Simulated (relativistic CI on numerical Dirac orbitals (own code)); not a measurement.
Calculated at this level of theory: Dirac-Coulomb-Breit CI, orbitals from a KLI potential per configuration, a model potential for QED, unscaled Slater integrals (own radial code, finite nucleus).

The strongest absorption lines from the ground level of an ion, among the configurations computed and to levels below about 17200 eV (vacuum wavelength in nm, gf): 0.07254 (0.013), 0.07424 (0.031), 0.08181 (0.023), 0.08572 (0.072), 0.10730 (0.043), 0.12194 (0.28), 0.33348 (1.2), 4.0874 (0.041).

Q: Which ion is it?
A. Sg XCVI
B. Fl CII
C. Cf LXXXVIII
D. Fl CIV

A: D. Fl CIV has 11 electrons and the ground level 3s 2S_1/2; the strongest line goes to 3p 2P°_3/2. The pattern of lines fixes the number of electrons, and along that sequence the line energies rise steadily with the charge (about as its square where n changes within one kind of shell, about linearly where n is kept but much faster in heavy ions where fine structure, which grows about as Z⁴, sets the gap, and irregularly where shells cross), which fixes Z. Configurations outside the model, such as inner-shell arrays, can give stronger lines. At this charge energies of transitions that change n are usually good to better than 1 %, and those within a shell (Δn = 0) to a few per cent.

Run time: the run behind this took 1.1 s (wall time) on one thread (processor not recorded).
